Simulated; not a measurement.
Reactions of H₄O₃SeZr, SMILES `[OH][Zr]([OH])([OH])[SeH]`.

Computed with an electronic-structure code on PBE0-D4/def2-TZVP structures; ΔE is electronic, products minus reactants. CCSD(T)/CBS is the MP2 limit (def2-TZVPP, def2-QZVPP) plus CCSD(T) − MP2 in def2-TZVPP, frozen cores. This one scheme is used for every species. def2 core potentials past Kr. For Br, Se, Zr outer-core shells are correlated without core-valence functions, which leaves a few kJ/mol of doubt a bond. Scalar relativity is left out up to krypton. One conformer a species, not always the lowest.

Task: Order these by ΔE at CCSD(T)/CBS, lowest first. (Best estimate.)
A. `[OH][Zr]([OH])([OH])[SeH]` + `N[SiH]([SiH3])Br` → `N[SiH]([SiH3])[SeH]` + `[OH][Zr]([OH])([OH])[Br]`
B. `[OH][Zr]([OH])([OH])[SeH]` + `C[SiH2][SiH](F)Cl` → `[OH][Zr]([OH])([F])[SeH]` + `C[SiH2][SiH](O)Cl`
C. `[OH][Zr]([OH])([OH])[SeH]` + HBr → `[OH][Zr]([OH])([OH])[Br]` + H₂Se
D. `[OH][Zr]([OH])([OH])[SeH]` + H₂S → `[OH][Zr]([OH])([OH])[SH]` + H₂Se
E. `[OH][Zr]([OH])([OH])[SeH]` + `CC(C)N[Si](Cl)(Cl)Cl` → `CC(C)[NH][Zr]([OH])([OH])[OH]` + `Cl[Si](Cl)(Cl)[SeH]`
F. `[OH][Zr]([OH])([OH])[SeH]` + `CC(C)N` → `CC(C)[NH][Zr]([OH])([OH])[OH]` + H₂Se
G. `[OH][Zr]([OH])([OH])[SeH]` + H–F → `[OH][Zr]([OH])([F])[SeH]` + H₂O

Result: C (-15.5 kcal/mol), G (-11.5 kcal/mol), A (-5.5 kcal/mol), B (-2.7 kcal/mol), D (+2.7 kcal/mol), F (+11.4 kcal/mol), E (+15.4 kcal/mol).

Largest T1 diagnostic: 0.017, for `[OH][Zr]([OH])([OH])[SH]`.

Wall times of runs on species here: PBE0-D4/def2-TZVP vibrational analysis (15 runs), 0.8 s to 3.9 min each. They ran on 2 to 4 threads of various AMD EPYC, Arm Neoverse and Intel Xeon processors (where recorded), plus one NVIDIA H100 GPU for one of the runs. Some shared hosts and GPUs; development build.
